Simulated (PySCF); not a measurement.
# Stretching RaBr

Set-up: basis Ra cc-pVTZ-X2C, Br cc-pVTZ-DK; spin-free X2C with a Gaussian nucleus; PySCF 2.14. Energies in eV from Ra + Br in their ground configurations at the same level. State: ²Σ⁺ (doublet), unpaired electrons σ ↑.

| R (Å) | UHF-MP2 | r²SCANh | HSE06 |
| --- | --- | --- | --- |
| 2.546 | -2.922 | -3.259 | -2.986 |
| 2.665 | -3.412 | -3.731 | -3.460 |
| 2.783 | -3.673 | -3.983 | -3.712 |
| 2.872 | -3.763 | -4.071 | -3.799 |
| 2.961 | -3.786 | -4.095 | -3.821 |
| 3.050 | -3.762 | -4.071 | -3.797 |
| 3.168 | -3.677 | -3.988 | -3.712 |
| 3.316 | -3.517 | -3.829 | -3.553 |
| 3.494 | -3.283 | -3.595 | -3.320 |
| 3.731 | -2.947 | -3.257 | -2.986 |

Problem. Put a parabola through the three lowest points of the UHF-MP2 curve and estimate Re, k and ωe (reduced mass 58.49 u; 1 eV/Å² = 0.16022 mdyn/Å; ωe = 1302.8·√(k/μ) cm⁻¹).

Solution. Through R = 2.872, 2.961, 3.05 Å the second-order coefficient is 2.97 eV/Å², so Re ≈ 2.960 Å, k ≈ 0.951 mdyn/Å and ωe ≈ 166 cm⁻¹. A polynomial fit of higher order to the unrounded UHF-MP2 energies gives Re = 2.956 Å, k = 0.989 mdyn/Å, ωe = 169 cm⁻¹; anharmonicity and rounding make the difference.

The higher-order fit for each curve: UHF-MP2: Re = 2.956 Å, ωe = 169 cm⁻¹, De = 3.79 eV; r²SCANh: Re = 2.957 Å, ωe = 167 cm⁻¹, De = 4.09 eV; HSE06: Re = 2.955 Å, ωe = 168 cm⁻¹, De = 3.82 eV.

Correlated steps freeze 43 core orbitals. Spin–orbit coupling is left out, which matters for elements this heavy, above all for dissociation energies. The state was picked by a PBE0 search and need not be the measured ground state.
